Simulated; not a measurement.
Reactions of CH₄FNSSi (`N[Si]1(F)CS1`).

Calculated with an electronic-structure code (gas phase, PBE0-D4/def2-TZVP geometries, no zero-point term in ΔE). CBS: MP2 limit from def2 TZ/QZ plus the TZ coupled-cluster correction, frozen cores. This one scheme is used for every species, atoms too. Open shells (•) are unrestricted, without spin–orbit coupling. Spin–orbit coupling would lower the free atoms: a little for C, F, S, Si. Bonds to Ge are less sure, by a few kJ/mol each and by 10 to 20 or more in all where they break to atoms, as the def2 sets lack core-valence functions. Scalar relativity is left out up to krypton. Each species was taken in one conformer, which may not be the lowest.

| reaction | HF/CBS(def2) (kJ/mol) | CCSD(T)/CBS(def2) (kJ/mol) |
| --- | --- | --- |
| `N[Si]1(F)CS1` + CH₄ → `C[Si]1(F)CS1` + NH₃ | 73 | 60 |
| `N[Si]1(F)CS1` + `C=C=S` → `F[SiH]1CS1` + `NC=C=S` | 154 | 150 |
| `N[Si]1(F)CS1` + H–F → `F[Si]1(F)CS1` + NH₃ | -77 | -64 |
| `N[Si]1(F)CS1` → `FC1N[SiH2]S1` | 224 | 231 |
| `N[Si]1(F)CS1` + `CC(=O)C(C)C` → `C[Si]1(F)CS1` + `CC(C)C(N)=O` | 12 | 9 |
| `N[Si]1(F)CS1` → C• + F• + 4 H• + N• + S• + Si• | 2393 | 3416 |
| `N[Si]1(F)CS1` + H₂O → `O[Si]1(F)CS1` + NH₃ | -41 | -34 |
| `N[Si]1(F)CS1` + H₂ → `F[SiH]1CS1` + NH₃ | 38 | 47 |
| `N[Si]1(F)CS1` → `N[Si@@H]1S[C@@H]1F` | 245 | 236 |
| `N[Si]1(F)CS1` + GeH₄ → `F[Si]1([GeH3])CS1` + NH₃ | 71 | 45 |

Largest T1 diagnostic: 0.017, for `C=C=S`.

Wall times of runs on species here: PBE0-D4/def2-TZVP relaxation (18 runs), 0.15 to 43 s each. They ran on 2 to 4 threads of various AMD EPYC, Arm Neoverse and Intel Xeon processors (where recorded), plus one NVIDIA H100 GPU for 2 of the runs. Some shared hosts and GPUs; development build.
